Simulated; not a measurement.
All-electron atom: the bohrium ion Bh2+ in [Rn] 5f14 6d4 7s1.

All-electron calculation, Dirac Kohn-Sham, OLYP, spin-unpolarised, spherical densities, finite nucleus; open shells are shared between the two j in proportion to 2j + 1; Fermi nuclear charge, rms radius 5.97 fm (estimated from 0.836 A^(1/3) + 0.57 fm). Program: a radial shooting solver on a logarithmic mesh with Libxc functionals.

Energy parts (Ry):
total: -83607.8267
kinetic: 113743.1947
electron-nucleus: -226214.9389
Hartree: 30169.3014
exchange-correlation: -1305.3839

Orbitals (lengths in bohr, moments of r in powers of bohr; <r^-3> diverges for s and p1/2; r(90%) holds 90 % of the orbital's charge):
orbital,occ.,eigenvalue (Ry),<r^2>,<r^-3>,<1/r>,r(90%)
1s1/2,2,-12439.58,0.0001653,-,166.1,0.0202
2s1/2,2,-2474.059,0.002367,-,43.78,0.0706
2p1/2,2,-2404.966,0.001555,-,44.11,0.0600
2p3/2,4,-1788.475,0.002704,62090,27.22,0.0767
3s1/2,2,-654.9342,0.01551,-,15.53,0.172
3p1/2,2,-621.7328,0.01364,-,15.52,0.164
3p3/2,4,-474.2166,0.01961,16500,11.02,0.195
3d3/2,4,-422.1975,0.01442,2983,10.93,0.173
3d5/2,6,-395.5403,0.01596,2065,10.19,0.180
4s1/2,2,-182.6926,0.07003,-,6.640,0.357
4p1/2,2,-166.7434,0.06832,-,6.552,0.355
4p3/2,4,-125.4760,0.09290,4728,5.016,0.412
4d3/2,4,-100.5313,0.08896,828.8,4.849,0.410
4d5/2,6,-93.54576,0.09614,554.4,4.587,0.426
4f5/2,6,-60.68764,0.08391,148.4,4.366,0.411
4f7/2,8,-58.67166,0.08711,135.6,4.269,0.418
5s1/2,2,-45.81691,0.2765,-,3.051,0.700
5p1/2,2,-38.89552,0.2897,-,2.945,0.720
5p3/2,4,-27.52886,0.3931,1293,2.348,0.839
5d3/2,4,-17.43095,0.4559,200.4,2.137,0.916
5d5/2,6,-15.78297,0.4952,131.0,2.029,0.956
6s1/2,2,-8.51161,1.238,-,1.309,1.49
6p1/2,2,-6.21888,1.463,-,1.192,1.63
5f5/2,6,-4.20241,0.7898,23.22,1.600,1.26
6p3/2,4,-4.15658,2.162,217.8,0.9374,1.99
5f7/2,8,-3.89984,0.8336,20.70,1.556,1.29
6d3/2,1.6,-1.66938,4.112,19.05,0.6773,2.84
7s1/2,1,-1.65022,7.495,-,0.4938,3.72
6d5/2,2.4,-1.51879,4.663,11.69,0.6333,3.03
7p1/2,0,-1.17425,10.76,-,0.4091,4.51
7p3/2,0,-0.94491,15.74,24.45,0.3304,5.39

The highest occupied level is 6d5/2 at -20.664 eV. The density falls to 0.001 e/bohr^3 at r = 4.05 bohr. For comparison, the ionisation energy in NIST's Atomic Spectra Database is 26.7 eV (semi-empirical). In exact Kohn-Sham theory the highest level is minus the ionisation energy, but local and semilocal functionals leave it too shallow, through self-interaction and a potential that decays too fast; potentials with the right tail come closer. The electron density at the nucleus is 2.246e+07 e/bohr^3. Summed over all electrons, <r^2> = 61.31 bohr^2, which gives a Langevin (diamagnetic) susceptibility term of -48.6 x 10^-6 cm^3/mol.

Beside tabulated values, note that spin-unpolarised runs miss the spin-polarisation part of the exchange energy of open shells.

Timing: the calculation behind this took 0.3 s (wall time) on one thread (processor not recorded).
